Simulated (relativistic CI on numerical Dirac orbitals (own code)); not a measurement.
## Forbidden lines of Ra64+

Method of calculation: Dirac-Coulomb-Breit CI, orbitals from a KLI potential per configuration, model QED (radiative potential, 1s self-energy scaled to tabulated hydrogen-like ionisation energies), unscaled Slater integrals (own radial code, finite nucleus).

Configurations in the expansion (outside the closed core [Ne]): 3s2 3p6 3d6, 3s2 3p5 3d7, 3s2 3p4 3d8, 3s 3p6 3d7, 3p6 3d8, 3s 3p5 3d8, 3s2 3p6 3d5 4s, 3s2 3p6 3d5 4p, 3s2 3p4 3d7 4s, 3s2 3p6 3d5 4d, 3s2 3p4 3d7 4p, 3s2 3p5 3d6 4s, 3s2 3p6 3d5 4f, 3s2 3p4 3d7 4d, 3s 3p5 3d7 4s, 3s2 3p5 3d6 4p, 3s2 3p6 3d4 4s2, 3s2 3p5 3d6 4d, 3s 3p6 3d6 4s, 3p6 3d7 4s, 3s2 3p6 3d5 5s, 3p6 3d7 4p, 3p6 3d7 4d, 3s 3p6 3d5 4s2. Levels of other configurations are missing.

```tsv
λ vac (Å)	Lower	Upper	Type	A (s⁻¹)	gf	Branching (%)
68.564	3s2 3p6 3d6 5D_3 [19]	3s2 3p6 3d6 3F_3 [33]	M1	2.97e+07	1.47e-04	35.2
71.339	3s2 3p6 3d6 3H_4 [18]	3s2 3p6 3d6 1G_4 [31]	M1	4.62e+07	3.17e-04	51.5
71.570	3s2 3p6 3d6 3F_4 [1]	3s2 3p6 3d6 3D_3 [10]	M1	9.94e+06	5.34e-05	71.0
71.743	3s2 3p6 3d6 3G_5 [8]	3s2 3p6 3d6 1G_4 [24]	M1	2.19e+07	1.52e-04	67.7
73.574	3s2 3p6 3d6 3H_5 [20]	3s2 3p6 3d6 1G_4 [31]	M1	2.85e+07	2.08e-04	31.8
73.684	3s2 3p6 3d6 5D_3 [4]	3s2 3p6 3d6 5D_3 [19]	M1	2.76e+07	1.57e-04	41.8
73.862	3s2 3p6 3d6 5D_4 [5]	3s2 3p6 3d6 5D_3 [19]	M1	2.24e+07	1.28e-04	33.9
74.787	3s2 3p6 3d6 5D_2 [16]	3s2 3p6 3d6 3P_1 [30]	M1	1.06e+08	2.67e-04	78.2
75.705	3s2 3p6 3d6 5D_4 [5]	3s2 3p6 3d6 3H_4 [18]	M1	5.47e+07	4.23e-04	79.2
75.947	3s2 3p6 3d6 3H_6 [7]	3s2 3p6 3d6 1I_6 [21]	M1	1.63e+07	1.83e-04	70.5
76.689	3s2 3p6 3d6 3F_4 [1]	3s2 3p6 3d6 3G_5 [8]	M1	8.31e+06	8.06e-05	99.8
77.127	3s2 3p6 3d6 3P_2 [2]	3s2 3p6 3d6 3F_2 [9]	M1	2.45e+07	1.09e-04	99.9
77.578	3s2 3p6 3d6 3H_6 [7]	3s2 3p6 3d6 3H_5 [20]	M1	2.22e+07	2.20e-04	53.6
77.786	3s2 3p6 3d6 3G_5 [8]	3s2 3p6 3d6 3H_5 [20]	M1	1.10e+07	1.10e-04	26.5
78.644	3s2 3p6 3d6 5D_3 [4]	3s2 3p6 3d6 5D_2 [16]	M1	6.62e+07	3.07e-04	73.7
81.561	3s2 3p6 3d6 3F_4 [1]	3s2 3p6 3d6 5D_4 [5]	M1	3.89e+07	3.49e-04	100.0
81.779	3s2 3p6 3d6 3F_4 [1]	3s2 3p6 3d6 5D_3 [4]	M1	3.36e+07	2.36e-04	74.4
82.001	3s2 3p6 3d6 5D_1 [6]	3s2 3p6 3d6 5D_2 [16]	M1	2.10e+07	1.06e-04	23.4
84.041	3s2 3p6 3d6 3P_2 [2]	3s2 3p6 3d6 5D_1 [6]	M1	4.49e+07	1.43e-04	86.7
87.886	3s2 3p6 3d6 3P_2 [2]	3s2 3p6 3d6 5D_3 [4]	M1	1.16e+07	9.38e-05	25.6
```

Terms are leading LS components. Brackets give the number of a level in order of energy, since labels repeat. The list gives strong lines, with weight on those to low levels, among the lowest 400 of 9826 levels, so that lines to higher ones, which can be the strongest, are missing. Levels whose partners in the same complex of configurations lie outside the list can be far off, and so can their lines. Rates are taken at the computed energies, electric ones in the length gauge.

At this charge energies of transitions that change n are usually good to better than 1 %, and those within a shell (Δn = 0) to a few per cent.

LS names give the leading component of a level, which can be under half, so a name can repeat, a term be missing and a line seem to break the LS rules.

The calculation behind this took 20 s (wall time) on one thread (processor not recorded).
